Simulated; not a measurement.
The gradient vanishes at this geometry of SiO(CH3)2 (point group Cs).

```xyz
10

Si    -0.5136     0.0000     0.6161
O     -1.5212     0.0000     1.7724
C     -1.0143     0.0000    -1.1764
H     -0.1584     0.0000    -1.8518
H     -1.6312    -0.8772    -1.3830
H     -1.6312     0.8772    -1.3830
C      1.3320     0.0000     0.8307
H      1.6062     0.0000     1.8843
H      1.7658    -0.8785     0.3454
H      1.7658     0.8785     0.3454
```
Charge 0, spin multiplicity 1.

Task: Is this stationary point a minimum or a saddle point for frozen-core MP2/def2-TZVP, restricted? Give the evidence from the Hessian.

Result: First-order saddle, 82i cm⁻¹. Harmonic wavenumbers (cm⁻¹): 82i, 109, 222, 266, 288, 640, 668, 711, 788, 809, 842, 1215, 1282, 1287, 1460, 1464, 1464, 1467, 3061, 3068, 3147, 3161, 3179, 3192. The lowest imaginary mode moves mainly H6, H5, H4. Stepping along it and relaxing lowers the energy by 1.37 kJ/mol: the bonds are kept, in a shape that is trigonal planar (that point against this one: another conformation, C–Si–C–H torsions 58/59/60/179/180° against 0/59/122/180°), and the point group is then C2v (minimum).
